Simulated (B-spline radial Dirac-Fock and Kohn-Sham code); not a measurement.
# Pa²⁰⁺: eigenvalues, ΔSCF and the reference

System: the Pa²⁰⁺ ion in the configuration [Xe] 4f14 5d3.

The density-functional columns are spherical, spin-unpolarised Dirac-Kohn-Sham results without Breit or QED terms: −ε is minus the orbital energy of the initial state and ΔSCF the difference of two total energies. The reference in the last column comes from Dirac-Fock (average of configuration) total-energy differences with a finite nucleus, the Breit interaction including its frequency dependence, and self-energy and vacuum-polarisation corrections. All numbers are from an atomic code on a B-spline grid, in eV; a selection of levels is shown. For the 1s level of heavy atoms much of the gap between ΔSCF and the reference is the Breit and QED part, -708.4 eV here; for other levels the error of the functional can be larger.

```
     level    LDA −ε  LDA ΔSCF  Dirac-Fock
    K (1s)  112987.2  113754.5    113050.8
   L1 (2s)   21375.0   21530.9     21569.0
L2 (2p1/2)   20646.1   20847.1     20768.8
L3 (2p3/2)   17024.3   17183.5     17185.5
   M1 (3s)    5695.9    5750.0      5819.1
M2 (3p1/2)    5359.5    5417.5      5458.6
M3 (3p3/2)    4526.7    4577.8      4627.0
M4 (3d3/2)    3982.6    4042.6      4058.1
M5 (3d5/2)    3812.3    3870.0      3890.6
   N1 (4s)    1752.7    1781.4      1827.5
N2 (4p1/2)    1600.6    1629.5      1664.9
N3 (4p3/2)    1382.8    1409.7      1446.0
N4 (4d3/2)    1137.3    1164.3      1184.9
N5 (4d5/2)    1096.8    1123.3      1144.4
N6 (4f5/2)     774.0     801.3       801.5
N7 (4f7/2)     763.5     790.4       791.3
   O1 (5s)     690.9     707.7       715.4
O2 (5p1/2)     629.5     645.9       645.5
O3 (5p3/2)     571.2     586.4       587.6
 O4,5 (5d)     470.2     484.3       482.4
```

Values without a named source are computed, but for edge energies of neutral atoms, which are taken from tables.
